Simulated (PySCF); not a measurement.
Task: Give a PBE0/def2-SV(P) geometry of `Fc1cc2sccc2s1`.

Result: 
```xyz
12
C6H3FS2 angstrom
F      3.5810    0.4610    0.3352
C      2.2845    0.2902    0.1765
C      1.6760   -0.4286   -0.8076
C      0.2623   -0.3690   -0.6302
S     -1.0983   -1.0195   -1.4679
C     -2.1926   -0.2827   -0.3471
C     -1.5613    0.4339    0.6337
C     -0.1501    0.3810    0.4670
S      1.2058    1.0440    1.3218
H      2.2176   -0.9560   -1.5931
H     -3.2663   -0.4236   -0.4785
H     -2.0846    0.9679    1.4288
```

Orientation and origin are arbitrary. Atoms count from 1 in this order. S5 (thiophene-type sulfur) is bent (angle 91.4°). The 5-membered ring C2–C3–C4–C8–S9 has internal angles of 89.7° to 115.2°; it is planar, 0.00 Å rms from its mean plane, widest ring torsion 0°. The C–C distances run from 1.362 Å (C2–C3, aromatic) to 1.426 Å (C3–C4, aromatic), a spread of 0.064 Å. The 9 heavy atoms lie in one plane (0.000 Å rms).

Bonds between heavy atoms (Å): F1–C2 1.317, C2–C3 1.362, C3–C4 1.426, C4–S5 1.725, S5–C6 1.731, C6–C7 1.369, C7–C8 1.422, C8–S9 1.735, C2–S9 1.745, C4–C8 1.392.

Level of theory: PySCF, PBE0/def2-SV(P) geometry optimisation, gas phase.

Point group: Cs (every atom within 0.08 Å of its image). Whether it is a minimum is left open (no frequencies).

Time and hardware: the PBE0/def2-SV(P) geometry optimisation behind this (12 atoms in its input) took 68 s on one thread of Arm Neoverse N1, with a peak memory of 0.62 GiB. The host was shared, so the time is rough.
